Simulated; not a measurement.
`C[Si]([SiH3])(Cl)Cl` → `Cl[Si]Cl` + `C[SiH3]` at 400 K and 1 bar (silylene formation by 1,1-elimination).

Isolated molecules relaxed with PBE0-D4/def2-TZVP; ΔE leaves out vibrations. CCSD(T)/CBS adds triple-zeta CCSD(T) − MP2 to the extrapolated MP2 energy (def2 sets, frozen cores). This one scheme is used for every species.

```tsv
species	CCSD(T)/CBS energy (Eh)	H − E (kJ/mol)	S (J/(mol·K))
`C[Si]([SiH3])(Cl)Cl`	-1539.49431	212.7	432.9
`Cl[Si]Cl`	-1208.69388	25.2	297.3
`C[SiH3]`	-330.73916	180.9	277.1
```

H − E and S are ideal-gas, rigid-rotor, harmonic terms from PBE0-D4/def2-TZVP. 1 Eh = 2625.50 kJ/mol, R = 8.31446 J/(mol·K).

Question: By hand: ΔE, ΔH, ΔS and ΔG.

Answer: ΔE = (-1208.69388) + (-330.73916) − (-1539.49431) = 0.06127 Eh = 160.9 kJ/mol. Δ(H − E) = 25.2 + 180.9 − 212.7 = -6.6, so ΔH = 154.3 kJ/mol. ΔS = 297.3 + 277.1 − 432.9 = 141.5 J/(mol·K). ΔG = 154.3 − 400 × (141.5)/1000 = 97.7 kJ/mol.

Question: By hand: the equilibrium constant, and the temperature at which ΔG would vanish if ΔH and ΔS stayed fixed.

Answer: log₁₀ K = −ΔG/(RT ln 10) = -12.8. ΔG = 0 at ΔH/ΔS = 1090 K.

The number of gas molecules changes by +1, which sets the sign of ΔS. A doubt of 5 kJ/mol in ΔE shifts log₁₀ K by 0.7 here. These are equilibria of isolated gas molecules and say nothing of rates. Largest T1 diagnostic: 0.013 (customary marks: 0.02 for closed shells, 0.045 for open ones).

Wall times of runs on species here (3 to 11 atoms): PBE0-D4/def2-TZVP relaxation (3 runs), 2.9 to 33 s each; PBE0-D4/def2-TZVP vibrational analysis (3 runs), 7.5 s to 3.2 min each. They ran on 2 to 4 threads of Arm Neoverse V2 (where recorded). Some hosts were shared with other jobs. The program was a development build.
